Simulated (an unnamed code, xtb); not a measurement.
Species: fluoride with 1 H2O, sum formula H2OF, net charge -1, singlet state. It need not be the lowest isomer of its formula. SMILES: O.[F-]
Geometry from a B3LYP-D3(BJ)/def2-TZVP (unnamed code) optimisation:
```
O
H 1 0.9617
H 1 1.0827 2 101.89
F 3 1.3470 2 139.33 1 -180.00
```
Charge -1, spin multiplicity 1.

Harmonic wavenumbers from GFN2-xTB (xtb, at its own minimum), cm⁻¹: 411, 608, 1042, 1580, 2313, 3666.

Give the harmonic wavenumbers at B3LYP-D3(BJ)/def2-TZVP (unnamed code, finite differences of forces, unscaled).

426, 556, 1187, 1680, 1965, 3818 cm⁻¹. Zero-point energy 13.8 kcal/mol.

From these and the geometry, give the ideal-gas thermochemistry at 298.15 K and 1 atm (rigid rotor, harmonic oscillator).

Point group Cs, rotational symmetry number 1. Rotational constants 593.5, 9.463, 9.314 GHz. S(trans) 36.76, S(rot) 19.36, S(vib) 1.45, S(elec, spin only) 0.00, S 57.6 cal/(mol K). H(298) - H(0) 2.68 kcal/mol; G - E(el) -0.7 kcal/mol.
